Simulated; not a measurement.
A nudged elastic band was laid between two geometries of AlF2HO + H4Si (10 atoms, charge 0, multiplicity 1).

These are results of an electronic-structure code, RKS PBE0-D4/def2-SVP, not measurements.

```yaml
movable_images: 7
climbing_image: yes
spring: 5.0 eV/Å²
optimiser: quadratic models (default)
start_path: through a guess of the saddle point
force_threshold: 0.05 eV/Å
iteration_limit: 60
end_points: relaxed
```

Image 0:

```xyz
10
Properties=species:S:1:pos:R:3
Al 0.756 -0.871 -0.681
O 1.299 -0.169 -2.119
F -0.282 -2.167 -0.674
F 1.620 -0.595 0.718
H -0.526 0.512 -0.244
Si -0.858 0.834 1.211
H 0.963 -0.377 -2.992
H -0.916 -0.423 1.994
H 0.152 1.804 1.694
H -2.208 1.452 1.094
```

Image 8:

```xyz
10
Properties=species:S:1:pos:R:3
Al 0.503 -0.905 -0.045
O 0.866 0.165 -1.671
F -0.263 -2.043 -1.026
F 2.039 -1.318 0.467
H 0.714 1.115 -1.749
Si -0.840 0.551 1.371
H 0.417 -0.290 -2.401
H -1.028 0.028 2.762
H -0.203 1.906 1.499
H -2.204 0.791 0.793
```

(1) What changes between the two ends?

(2) What energy profile does the band end with?

(3) What is the geometry of the highest image?

(4) What are the harmonic wavenumbers there?

## Answers

(1) Bonds broken: H5–Si6. Bonds formed: O2–H5. AlF2HO + H4Si becomes AlF2H5OSi.

(2) The run converged. The highest image is number 4 of 0 to 8, 1.29 eV above the first end and 1.16 eV above the last; the last end lies 0.13 eV above the first. A vibrational analysis at the climbing image gives one clearly imaginary mode, 1239i cm⁻¹: a first-order saddle point. The orbitals stay closed-shell, which can raise the energy where a bond breaks towards radicals; this wasn't checked here.

```tsv
image	path coordinate (Å)	energy (eV)	H5–Si6 (Å)	O2–H5 (Å)
0	0.00	0.00	1.53	2.70
1	0.61	0.01	1.52	2.64
2	1.22	0.06	1.52	2.44
3	1.83	0.38	1.55	1.95
4	2.44	1.29	1.89	1.28
5	3.00	0.67	2.38	1.00
6	3.55	0.27	2.83	0.97
7	4.11	0.13	3.33	0.97
8	4.66	0.13	3.53	0.97
```

(3) 
```xyz
10
Properties=species:S:1:pos:R:3
Al 0.675 -1.019 -0.251
O 0.858 0.138 -1.633
F -0.337 -2.281 -0.620
F 2.037 -1.252 0.662
H 0.108 0.642 -0.721
Si -0.734 0.826 0.956
H 0.424 -0.009 -2.485
H -0.864 -0.232 2.016
H -0.052 2.006 1.562
H -2.115 1.180 0.514
```

(4) 1239i, 77, 108, 154, 189, 229, 299, 340, 363, 419, 460, 635, 671, 828, 868, 909, 927, 963, 1102, 1652, 2185, 2237, 2253, 3854 cm⁻¹.

Run time: 3.9 min on 2 threads of Intel(R) Xeon(R) 6975P-C (Granite Rapids) (shared host), peak memory 0.25 GiB.
